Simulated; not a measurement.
Results of a calculation; reference values are marked as such.
Task: Valence configurations of neutral copernicium (all share [Rn]). Level of theory: Dirac Kohn-Sham, BLYP, spin-unpolarised, spherical densities, finite nucleus; open shells fill j = l - 1/2 first; Fermi nuclear charge, rms radius 6.07 fm (estimated from 0.836 A^(1/3) + 0.57 fm) (a radial shooting solver on a logarithmic mesh with Libxc functionals). Order these by energy: 5f12 6d10 7s2 7p2; 5f13.5 6d10 7s2 7p0.5; 5f13 6d10 7s2 7p1; 5f14 6d9 7s2 7p1; 5f14 6d10 7s1 7p1; 5f14 6d10 7s2; 5f14 6d10 7s0.5 7p1.5; 5f14 6d9.5 7s2 7p0.5.

Result: From the lowest, in eV above it: 5f14 6d10 7s2 0.000; 5f14 6d9.5 7s2 7p0.5 2.208; 5f14 6d9 7s2 7p1 4.699; 5f14 6d10 7s1 7p1 6.644; 5f14 6d10 7s0.5 7p1.5 10.052; 5f13.5 6d10 7s2 7p0.5 33.976; 5f13 6d10 7s2 7p1 70.073; 5f12 6d10 7s2 7p2 148.77. A standard periodic table (an extrapolation for this element) lists [Rn] 5f14 6d10 7s2 as the ground configuration; this level of theory agrees among the configurations tried. The energies are those of spherical spin-averaged densities, not of single terms.

Cost: 8 timed runs behind this took 0.27 to 0.29 s of wall time each (median 0.29 s), on one thread (processor not recorded).
